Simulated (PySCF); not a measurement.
PySCF input:

```python
from pyscf import gto, scf, dft

mol = gto.M(
    atom='''
    F    -1.02012856   -0.25279695    0.03047619
    C    -0.03126398    0.59606588    0.00107136
    F     1.04097121   -0.14458031   -0.03119043
    ''',
    basis='def2-tzvpd',
    charge=1,
    spin=1,
    verbose=4,
)

mf = dft.UKS(mol, xc='m062x').density_fit(auxbasis='def2-universal-jkfit')
mf.grids.level = 4
mf.conv_tol = 1e-9
mf.max_cycle = 100
mf.max_memory = 1500
mf.kernel()
if not mf.converged:
    mf = mf.newton()
    mf.kernel(mf.make_rdm1())
for _ in range(2):
    mo, _, stable, _ = mf.stability(return_status=True)
    if stable:
        break
    mf.kernel(mf.make_rdm1(mo, mf.mo_occ))
mf.analyze()
```

Predict the final energy.

-237.27363 Eh (M06-2X/def2-TZVPD).

This state (charge 1, doublet) is run at the relaxed geometry of the species with charge 0 and multiplicity 1.
